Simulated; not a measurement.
Starting geometry of a relaxation: CH5NSi (intended: SMILES C=N[SiH3]), torsions set: C1-N2-Si3-H6 = -60 deg.

```xyz
8

C      1.4859    -0.1716     0.3196
N      0.3080    -0.5531     0.6586
Si    -1.1451     0.0606    -0.1643
H      2.3488    -0.5670     0.8437
H      1.6398     0.5425    -0.4851
H     -1.2134     1.5220    -0.0154
H     -1.0830    -0.2842    -1.5925
H     -2.3412    -0.5493     0.4353
```
Charge 0, spin multiplicity 1.

Task: Where does a relaxation with PBE/def2-TZVP, restricted take it?

Result: After 16 energy evaluations the energy has fallen by 3.26 kcal/mol and the intended bonds are there. The end point (Cs): minimum. The set torsions now read 0°.

Final geometry:
```xyz
8

C      1.4685    -0.1436     0.3867
N      0.3817    -0.7629     0.1722
Si    -1.1251     0.0173    -0.2870
H      2.3767    -0.7040     0.6721
H      1.5933     0.9576     0.3100
H     -1.0062     1.5130    -0.4013
H     -1.5450    -0.5523    -1.6016
H     -2.1441    -0.3251     0.7489
```

Bonds are judged by distance (1.2 times the sum of covalent radii, 1.32 for bridging hydrogen, 1.5 where pieces are held stiffly; atoms across a flat four-ring of two O, N, S or halogen bridges, and doubly bridged s-block atoms, are not joined).
